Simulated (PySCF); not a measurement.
## Assigning NMR signals

Molfile (atoms numbered from 1):
```
C8H11N
     RDKit          3D

 20 20  0  0  0  0  0  0  0  0999 V2000
   -3.4366    0.3915   -0.1413 C   0  0  0  0  0  0  0  0  0  0  0  0
   -2.0129    0.3829   -0.3587 N   0  0  0  0  0  0  0  0  0  0  0  0
   -1.2604   -0.2614    0.6893 C   0  0  0  0  0  0  0  0  0  0  0  0
    0.2271   -0.1934    0.4547 C   0  0  0  0  0  0  0  0  0  0  0  0
    0.7970    0.9179   -0.1764 C   0  0  0  0  0  0  0  0  0  0  0  0
    2.1752    0.9984   -0.3639 C   0  0  0  0  0  0  0  0  0  0  0  0
    3.0059   -0.0302    0.0796 C   0  0  0  0  0  0  0  0  0  0  0  0
    2.4468   -1.1426    0.7069 C   0  0  0  0  0  0  0  0  0  0  0  0
    1.0673   -1.2237    0.8881 C   0  0  0  0  0  0  0  0  0  0  0  0
   -3.6726    0.9799    0.7608 H   0  0  0  0  0  0  0  0  0  0  0  0
   -3.8897   -0.6146   -0.0004 H   0  0  0  0  0  0  0  0  0  0  0  0
   -3.9449    0.8758   -0.9884 H   0  0  0  0  0  0  0  0  0  0  0  0
   -1.7875   -0.0460   -1.2536 H   0  0  0  0  0  0  0  0  0  0  0  0
   -1.4957    0.2583    1.6379 H   0  0  0  0  0  0  0  0  0  0  0  0
   -1.5518   -1.3231    0.8573 H   0  0  0  0  0  0  0  0  0  0  0  0
    0.1342    1.7135   -0.5238 H   0  0  0  0  0  0  0  0  0  0  0  0
    2.6048    1.8725   -0.8600 H   0  0  0  0  0  0  0  0  0  0  0  0
    4.0868    0.0325   -0.0676 H   0  0  0  0  0  0  0  0  0  0  0  0
    3.0886   -1.9572    1.0517 H   0  0  0  0  0  0  0  0  0  0  0  0
    0.6332   -2.1035    1.3723 H   0  0  0  0  0  0  0  0  0  0  0  0
  1  2  1  0
  2  3  1  0
  3  4  1  0
  4  5  2  0
  5  6  1  0
  6  7  2  0
  7  8  1  0
  8  9  2  0
  9  4  1  0
  1 10  1  0
  1 11  1  0
  1 12  1  0
  2 13  1  0
  3 14  1  0
  3 15  1  0
  5 16  1  0
  6 17  1  0
  7 18  1  0
  8 19  1  0
  9 20  1  0
M  END
```

Calculated, not measured (PySCF): coordinates at the PBE0-D3(BJ)/def2-SVP level, NMR shieldings at KT2/pcSseg-1/GIAO. No solvent, rapidly exchanging positions averaged, non-relativistic Hamiltonian, a single conformation.

Chemical shifts δ = σref − σ; TMS for 13C (σref 183.22), 1H (σref 31.18), all at this level.

(1) Assign these signals to the numbered atoms. 13C{1H} NMR (computed): δ 136.4, 123.1, 122.3, 122.2, 60.7, 39.2.

(2) Assign these signals to the numbered atoms. 1H NMR (400 MHz, computed): δ 7.42 (d, 2H), 7.10 (m, 2H), 7.03 (m, 1H), 3.73 (s, 2H), 2.72 (s, 3H), -0.28 (br s, 1H).

Results:

(1) 
136.4 → C4, substituted aromatic carbon
123.1 → C6/C8, aromatic CH
122.3 → C7, aromatic CH
122.2 → C5/C9, aromatic CH
60.7 → C3, sp3 CH2 bonded to N, on an aromatic ring: the inductive effect lowers its shielding
39.2 → C1, methyl carbon bonded to N: deshielded by the electronegative neighbour

C6/C8 and C7; C7 and C5/C9 lie closer than the usual error of such a calculation, so a measured spectrum could show them in the other order.

(2) 
7.42 → H16/H20, hydrogen on an aromatic CH: the ring current deshields protons in the ring plane
7.10 → H17/H19, hydrogen on an aromatic CH
7.03 → H18, hydrogen on an aromatic CH
3.73 → H14/H15, hydrogen on an sp3 CH2 bonded to N, on an aromatic ring: its carbon carries N, an electronegative neighbour
2.72 → H10/H11/H12, hydrogen on a methyl carbon bonded to N: its carbon carries N, hence the downfield position
-0.28 → H13, hydrogen on an amine nitrogen: exchangeable, gas-phase position

H17/H19 and H18 lie closer than the usual error of such a calculation, so a measured spectrum could show them in the other order.

The OH or NH signal is concentration- and solvent-dependent in practice; the value given is the gas-phase one. Shifts are as computed. Against solution values, carbons near 30 ppm lie about +2 ppm off and those near 130 ppm about -5 ppm. Of 1211 compounds with measured shifts, 218 miss one by over three times the rms of a fit or turn the order of signals round; such compounds aren't used in these exercises. No couplings were computed; multiplicities are counted from neighbouring protons, with m where these are inequivalent, close in shift, in a saturated or five-membered ring or joined by F or P, and br s for small geminal =CH2 splittings.

The KT2/pcSseg-1 NMR shielding run behind this (20 atoms in its input) took 53 s of wall time on one thread (processor not recorded).
